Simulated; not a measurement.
Excited configurations of neutral dubnium: one electron is placed in a higher orbital outside [Rn] 5f14 6d2 7s2. The ground configuration is [Rn] 5f14 6d3 7s2. All-electron calculation, scalar-relativistic Kohn-Sham, LDA (Slater exchange, Perdew-Wang correlation), spin-unpolarised, spherical densities, finite nucleus; Fermi nuclear charge, rms radius 5.96 fm (estimated from 0.836 A^(1/3) + 0.57 fm). Program: a radial shooting solver on a logarithmic mesh with Libxc functionals. Excitation = E - E(ground); binding = E(ion) - E, where the ion is the core of charge +1; n* = 1/sqrt(2 binding) in atomic units, and the quantum defect is n - n*.

outer orbital,excitation (eV),binding (eV),n*,<r> (bohr)
6f,5.964,0.921,3.843,17.10
7p,2.444,4.441,1.750,4.707
7d,5.320,1.566,2.948,10.64
7f,6.242,0.643,4.599,28.73

The Delta-SCF ionisation energy is 6.885 eV (NIST Atomic Spectra Database: 6.8 eV, theoretical). Self-interaction in the functional shifts the binding energies and quantum defects, so they are the method's values and not measured ones. Spin polarisation and multiplet splitting are left out, so open shells lie too high by an amount that depends on their filling. Spin-orbit splitting is averaged out at the scalar-relativistic level.

Beside tabulated values, note that spin-unpolarised runs miss the spin-polarisation part of the exchange energy of open shells, and scalar-relativistic runs lack spin-orbit coupling.

Time and hardware: 6 timed runs behind this took 0.19 to 0.21 s of wall time each (median 0.2 s), on one thread of Arm Neoverse V2. The hosts were shared with other jobs, which can slow a run.
